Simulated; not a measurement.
Neutral radon, configuration [Xe] 4f14 5d10 6s1 6p6 7s1 (not the ground configuration).

Calculated with a radial shooting solver on a logarithmic mesh with Libxc functionals: scalar-relativistic Kohn-Sham, MS2 meta-GGA, spin-polarised, spherical densities, finite nucleus; open shells are filled with parallel spins first (spin-orbit coupling, left out, can overturn this in heavy ions); meta-GGA in the generalised Kohn-Sham scheme; Fermi nuclear charge, rms radius 5.6915 fm.

Energy parts (hartree):
part                       energy
total                 -23546.0512
kinetic                26982.7878
electron-nucleus      -59043.3913
Hartree                 8932.2706
exchange-correlation    -417.7183

Orbitals (lengths in bohr, moments of r in powers of bohr; <r^-3> diverges for s and p1/2):
| orbital | occ. | eigenvalue (hartree) | <1/r> | <r^-3> | <r^4> |
|---|---|---|---|---|---|
| 1s up | 1 | -3624.250 | 109.3 | - | 2.783e-07 |
| 1s down | 1 | -3624.248 | 109.3 | - | 2.783e-07 |
| 2s up | 1 | -660.6015 | 25.72 | - | 0.00003929 |
| 2s down | 1 | -660.6000 | 25.72 | - | 0.00003929 |
| 2p up | 3 | -560.1226 | 22.18 | 35840 | 0.00003376 |
| 2p down | 3 | -560.1212 | 22.18 | 35840 | 0.00003376 |
| 3s up | 1 | -162.3849 | 9.522 | - | 0.001396 |
| 3s down | 1 | -162.3834 | 9.522 | - | 0.001396 |
| 3p up | 3 | -133.8992 | 8.507 | 8466 | 0.001598 |
| 3p down | 3 | -133.8978 | 8.507 | 8466 | 0.001598 |
| 3d up | 5 | -106.5933 | 7.946 | 994.1 | 0.001230 |
| 3d down | 5 | -106.5921 | 7.946 | 994.1 | 0.001230 |
| 4s down | 1 | -39.01608 | 4.120 | - | 0.02941 |
| 4s up | 1 | -39.01603 | 4.120 | - | 0.02942 |
| 4p up | 3 | -29.66991 | 3.681 | 2137 | 0.03991 |
| 4p down | 3 | -29.66959 | 3.681 | 2137 | 0.03990 |
| 4d up | 5 | -19.37985 | 3.318 | 225.3 | 0.05214 |
| 4d down | 5 | -19.37834 | 3.318 | 225.3 | 0.05214 |
| 4f up | 7 | -8.19870 | 2.950 | 47.94 | 0.07198 |
| 4f down | 7 | -8.19569 | 2.951 | 47.95 | 0.07198 |
| 5s down | 1 | -7.65937 | 1.780 | - | 0.6229 |
| 5s up | 1 | -7.65410 | 1.781 | - | 0.6224 |
| 5p down | 3 | -4.95128 | 1.539 | 438.9 | 1.047 |
| 5p up | 3 | -4.94628 | 1.539 | 439.1 | 1.053 |
| 5d up | 5 | -1.92794 | 1.223 | 34.40 | 2.761 |
| 5d down | 5 | -1.92099 | 1.227 | 34.69 | 2.707 |
| 6s up | 1 | -0.99646 | 0.7030 | - | 21.08 |
| 6p up | 3 | -0.44508 | 0.5470 | 53.55 | 59.82 |
| 6p down | 3 | -0.41501 | 0.5392 | 51.36 | 62.05 |
| 7s up | 1 | -0.08794 | 0.2183 | - | 1992 |

The highest occupied level is 7s up at -2.393 eV. Summed over all electrons, <r^2> = 103.0 bohr^2, which gives a Langevin (diamagnetic) susceptibility term of -81.5 x 10^-6 cm^3/mol. The density falls to 0.001 e/bohr^3 at r = 4.96 bohr. Spin moment in Bohr magnetons: 2. The electron density at the nucleus is 4.091e+06 e/bohr^3 (large components only). The spin density at the nucleus is 619.7 e/bohr^3 (1s 2.0, 2s 1.5, 3s 1.1, 4s 1.1, 5s 8.0, 6s 562.1, 7s 43.9).

Empty levels of this run are not shown, since the potential may be unsettled where no density lies.

Cost: the run behind this took 0.86 s (wall time) on one thread of Intel Xeon Platinum 8259CL. The host was shared with other jobs, which can slow a run.
